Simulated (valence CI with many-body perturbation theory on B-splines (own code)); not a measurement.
**Sensitivity of CI+MBPT for Rn⁷¹⁺**

Calculated by configuration interaction combined with many-body perturbation theory (CI+MBPT): five valence electrons over a frozen Dirac-Fock core [Ne], a basis of 6 s, 6 p, 5 d, 3 f, 1 g functions for each j, with the one-electron correlation potential Σ1 (screened to all orders), the two-electron term Σ2, the three-electron term Σ3, Breit, model QED; selected single and double excitations, second order for the rest, scaled by the run's own slope (own B-spline code, finite nucleus).

No measured spectrum was set against this ion. As an estimate, large intervals hold to a few tenths of a per cent, small ones and those within an open d or f shell to about a per cent. Among the levels kept, up to 810 cm⁻¹ of a level comes from second order outside the variational space, and about a tenth of that is noise between levels of different J, which matters for small intervals.

The reference run has the lowest level (3s^2 3p1/2^2 3p3/2) J=3/2 and an ionisation energy of 8715.04 eV. Its largest variational space holds 10000 state functions.

Levels are named by their leading jj configuration (3d3/2^4 stands for four electrons in 3d with j = 3/2), which in mixed levels can hold well under half, so a name can repeat and another be missing. Letters in brackets count levels of one name in rising energy.

Changed runs:
A. scale of Σ1 1 → 0.9; three-electron term on → off
B. orbitals per symmetry with explicit Σ2 and valence Breit (the others get mean screening factors) 5 → 3
C. hole-hole ladder in Σ2 on → off
D. correlating orbitals by l 3 3 3 2 1 → 2 2 1 1 0; natural orbitals for correlation on → off (bad on purpose)

Excitation energies of the reference run in cm⁻¹, and shifts in cm⁻¹:

| Level | Reference | A | B | C | D |
| --- | --- | --- | --- | --- | --- |
| (3s^2 3p1/2^2 3d3/2) J=3/2 | 2250360 | +1792 | +8.6 | -445 | +756 |
| (3s^2 3p1/2^2 3d5/2) J=5/2 | 3702020 | +2361 | +18 | -449 | +889 |
| (3s^2 3p1/2 3p3/2^2) J=3/2 | 5821290 | -339 | -19 | -179 | -1452 |
| (3s^2 3p1/2 3p3/2^2) J=5/2 | 5931660 | -80 | -81 | -126 | -771 |
| (3s^2 3p1/2 3p3/2^2) J=1/2 | 6083900 | +148 | +39 | -50 | -355 |
| (3s 3p1/2^2 3p3/2^2) J=5/2 | 7626310 | -1017 | -49 | -77 | -1423 |
| (3s 3p1/2^2 3p3/2^2) J=3/2 | 7887900 | -292 | +2.8 | -184 | -731 |
| (3s 3p1/2^2 3p3/2^2) J=1/2 | 7930710 | -475 | +66 | -12 | -412 |
| (3s^2 3p1/2 3p3/2 3d3/2) J=5/2 [a] | 8039290 | +1081 | -67 | -577 | -777 |
| (3s^2 3p1/2 3p3/2 3d3/2) J=1/2 [a] | 8076260 | +1085 | +27 | -584 | -1016 |
| (3s^2 3p1/2 3p3/2 3d3/2) J=3/2 [a] | 8085890 | +1046 | -20 | -507 | -755 |
| (3s^2 3p1/2 3p3/2 3d3/2) J=7/2 | 8156700 | +1472 | -116 | -559 | +118 |
| Ionisation energy (eV) | 8715.04 | +0.46 | +0.0034 | -0.06 | -0.62 |

Timing: 5 timed runs behind this took 9.8 to 13 s of wall time each (median 13 s), on one thread of Intel Xeon 6975P-C (Granite Rapids). The hosts were shared with other jobs.
